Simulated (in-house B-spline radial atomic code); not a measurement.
Configurations of the dubnium ion Db⁺, with energies counted from [Rn] 5f14 6d2 7s2. Level of theory: Dirac-Hartree-Fock, average of configuration, Fermi nucleus of rms radius 5.95995 fm; calculated with a B-spline radial code for spherical atoms. Energies include first-order Breit, QED and recoil terms.

Occupations are held fixed; configurations that lie above the ionisation limit could autoionise.

```tsv
configuration	E - E(ref) (eV)	highest orbital	its <r> (bohr)
[Rn] 5f14 6d1 7s2 7f1	11.885	7f7/2	15.18
[Rn] 5f14 6d2 7s1 11g1	14.514	11g7/2	85.68
[Rn] 5f13 6d2 7s2 8s1	31.398	8s1/2	6.664
[Rn] 5f13 6d2 7s2 8p1	33.123	8p3/2	8.908
[Rn] 5f13 6d2 7s2 9s1	34.295	9s1/2	11.92
[Rn] 5f13 6d2 7s2 8g1	36.921	8g7/2	42.94
[Xe] 4f14 5d10 5f14 5g1 6s2 6p5 6d2 7s2	52.501	5g7/2	13.73
[Xe] 4f14 5d10 5f14 6s2 6p5 6d2 7s2 8g1	53.828	8g7/2	42.94
```

Q: Order these further configurations by energy, lowest first.
A. [Rn] 5f13 6d2 7s2 7p1
B. [Rn] 5f14 5g1 6d1 7s2
C. [Rn] 5f13 6d2 7s2 7g1
D. [Rn] 5f13 6d2 7s2 10s1
E. [Xe] 4f14 5d10 5f14 6s2 6p5 6d2 7s2 7g1

A: B (11.935 eV), A (27.164 eV), D (35.568 eV), C (36.661 eV), E (53.568 eV).

Q: How far above the reference does [Rn] 5f14 6d1 7s2 11s1 lie?

A: 12.601 eV; its least bound orbital is 11s1/2 with <r> = 27.09 bohr.

Q: How far above the reference does [Rn] 5f14 6d2 6f1 7s1 lie?

A: 11.506 eV; its least bound orbital is 6f5/2 with <r> = 8.69 bohr.

Q: How far above the reference does [Xe] 4f14 5d10 5f14 6s2 6p5 6d2 7s2 10g1 lie?

A: 54.135 eV; its least bound orbital is 10g7/2 with <r> = 69.92 bohr.

Time and hardware: 17 timed runs behind this took 1.4 to 7.9 s of wall time each (median 3.1 s), on one thread (processor not recorded).
